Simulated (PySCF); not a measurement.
Molecule: SMILES N[SiH2]C1CCC1, C4H11NSi.

Bonds (- single, = double, # triple, : aromatic): N1-Si2, Si2-C3, C3-C4, C4-C5, C5-C6, C6-C3. N1 carries H7, H8; Si2 carries H9, H10; C3 carries H11; C4 carries H12, H13; C5 carries H14, H15; C6 carries H16, H17. H12, H14, H16 are cis to Si2 on the ring; H13, H15, H17 are trans to Si2 on the ring.

Geometry PBE0-D3(BJ)/def2-SVP throughout; GIAO in PySCF, gas phase, one conformer, non-relativistic; equivalent atoms averaged; functional PBE0.

Problem. How do the absolute shieldings σ depend on the basis set? (a selection of nuclei; ppm; last column core-seconds on shared hosts with different chips, so compare them loosely)

Solution. 
```tsv
basis set	functions	Si2	C4/C6	C5	H9/H10	H13/H17	H14	H15	H12/H16	H11	core-s
STO-3G	45	549.0	204.3	205.6	30.36	30.96	31.00	31.45	31.50	31.85	4.2
6-31G	80	447.5	175.0	176.8	27.91	30.10	30.12	30.69	30.50	31.03	8.4
pcSseg-0	80	396.9	169.2	171.7	27.60	30.34	30.48	31.07	31.10	31.41	6.2
6-31G*	110	423.5	171.1	171.9	26.98	29.61	29.64	30.11	30.00	30.43	11
def2-SVP	143	442.4	172.8	174.0	26.61	29.28	29.41	29.75	29.71	30.01	14
cc-pVDZ	143	444.7	172.4	173.6	26.60	29.03	29.17	29.55	29.45	29.73	12
pcSseg-1	164	379.1	161.0	161.9	26.60	28.99	29.14	29.46	29.46	29.75	20
6-311+G(2d,p)	236	369.6	163.3	164.4	26.48	29.16	29.29	29.68	29.61	29.85	32
aug-cc-pVDZ	241	433.7	172.0	172.8	26.45	28.98	29.13	29.48	29.46	29.64	28
def2-TZVP	258	358.2	163.1	164.2	26.46	29.11	29.24	29.65	29.56	29.85	39
IGLO-III	329	373.3	159.8	160.8	26.45	28.99	29.10	29.55	29.48	29.73	46
```

Problem. Which nucleus among those listed moves most, in ppm?

Solution. Si2 (silicon bonded to C, N, 2 H): from 358.2 ppm with def2-TZVP to 549.0 ppm with STO-3G. The smallest spread is 1.90 ppm, at H14. Proton shifts span only some 12 ppm, so a few tenths of a ppm matter as much there as several ppm in carbon.

Problem. Taking the largest basis, IGLO-III (329 functions), as the yardstick, rank the others by their worst heavy-atom deviation.

Solution. 6-311+G(2d,p) 3.7 ppm (236 functions), pcSseg-1 5.9 ppm (164 functions), def2-TZVP 15.1 ppm (258 functions), pcSseg-0 23.6 ppm (80 functions), 6-31G* 50.2 ppm (110 functions), aug-cc-pVDZ 60.4 ppm (241 functions), def2-SVP 69.1 ppm (143 functions), cc-pVDZ 71.4 ppm (143 functions), 6-31G 74.2 ppm (80 functions), STO-3G 175.7 ppm (45 functions).

A small basis that lands close on one nucleus may do so by chance; judge by the trend and by all nuclei.

Hardware used for the timed runs behind this: one thread of Arm Neoverse V1 (where recorded). Some machines were shared with other jobs.
